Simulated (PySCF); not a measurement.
(EtZn-mu-F)2: computed shieldings and shifts

(EtZn-mu-F)2, C4H10F2Zn2, point group C1.

Geometry:
```csv
atom,x (Å),y (Å),z (Å)
Zn1,-1.340,0.583,0.669
C2,-2.463,1.388,2.051
C3,-1.702,1.916,3.265
F4,-0.811,-1.156,-0.004
Zn5,0.379,-0.599,-1.438
C6,1.516,-1.424,-2.797
C7,2.887,-1.869,-2.296
F8,-0.151,1.139,-0.766
H9,-3.039,2.202,1.577
H10,-3.206,0.634,2.362
H11,-2.379,2.372,4.008
H12,-1.150,1.117,3.787
H13,-0.964,2.687,2.990
H14,0.963,-2.286,-3.210
H15,1.624,-0.709,-3.630
H16,3.486,-1.026,-1.915
H17,3.483,-2.345,-3.095
H18,2.813,-2.605,-1.479
```

GIAO calculations in PySCF 2.14.0 with density-fitted response routines on the PBE0-D3(BJ)/def2-SVP structure: isolated species, non-relativistic, equivalent atoms averaged; basis pcSseg-1 (pcSseg-2 on Zn).

**Question.** Give the isotropic shieldings (ppm) with B3LYP, PBE, PBE0.

**Answer.** 
| atoms | environment | B3LYP | PBE | PBE0 |
| --- | --- | --- | --- | --- |
| Zn1/Zn5 | Zn bonded to C, 2 F | 1734 | 1681 | 1753 |
| F4/F8 | fluorine bonded to 2 Zn | 370.7 | 345.2 | 379.5 |
| C3/C7 | carbon bonded to C, 3 H | 164.7 | 165.7 | 171.0 |
| C2/C6 | carbon bonded to C, Zn, 2 H | 177.0 | 175.0 | 184.6 |
| H11/H12/H13/H16/H17/H18 | hydrogen on a carbon bonded to C | 29.98 | 29.79 | 29.92 |
| H9/H10/H14/H15 | hydrogen on a carbon bonded to C, Zn | 30.54 | 30.17 | 30.55 |
| HOMO–LUMO gap (eV) | – | 6.32 | 4.79 | 6.82 |

**Question.** And the chemical shifts, against references computed in the same way?

**Answer.** 
| atoms | nucleus, reference | B3LYP | PBE | PBE0 |
| --- | --- | --- | --- | --- |
| F4/F8 | ¹⁹F, CFCl3 | -198.8 | -200.5 | -202.2 |
| C3/C7 | ¹³C, TMS | 14.5 | 14.3 | 13.4 |
| C2/C6 | ¹³C, TMS | 2.2 | 5.0 | -0.2 |
| H11/H12/H13/H16/H17/H18 | ¹H, TMS | 1.40 | 1.41 | 1.35 |
| H9/H10/H14/H15 | ¹H, TMS | 0.84 | 1.02 | 0.72 |

**Question.** Which part of the shielding of Zn1/Zn5 depends on the functional?

**Answer.** Diamagnetic: B3LYP 2527, PBE 2527, PBE0 2527 ppm; paramagnetic: B3LYP -793, PBE -847, PBE0 -774 ppm. The diamagnetic part, set mainly by inner electrons, hardly moves; the paramagnetic part goes with low-lying magnetically allowed excitations and carries the spread.

**Question.** What couplings does PBE/pcJ-1 (pcSseg-1 on Zn) (spin–dipole term only in couplings to heteroatoms) give?

**Answer.** ¹J(C2,H9) = 122.4, ¹J(C3,H11) = 120.4, ¹J(C2,C3) = 29.1, ²J(F4,F8) = -417.8, ²J(C2,F4) = 17.9, ²J(H11,H12) = -12.6, ²J(H9,H10) = -12.0, ²J(C3,H9) = -3.6, ²J(C2,H11) = -2.8, ³J(H9,H11) = 8.7 Hz (averaged over equivalent pairs; isotopes ¹³C, ¹H, ¹⁹F).

Unscaled 19F shifts against computed CFCl3 carry errors that often reach 10 to 50 ppm.

Wall time of the runs with 18 atoms in the input: B3LYP/pcSseg-1 Zn:pcSseg-2 NMR shielding, 32 s; PBE/pcSseg-1 Zn:pcSseg-2 NMR shielding, 32 s; PBE/pcJ-1 Zn:pcSseg-1 indirect spin-spin coupling, 38 s; PBE0/pcSseg-1 Zn:pcSseg-2 NMR shielding, 47 s. They ran on 2 threads of Intel Xeon 6975P-C. Each time covers all that its run computed. The hosts were shared with other jobs, which can slow a run.
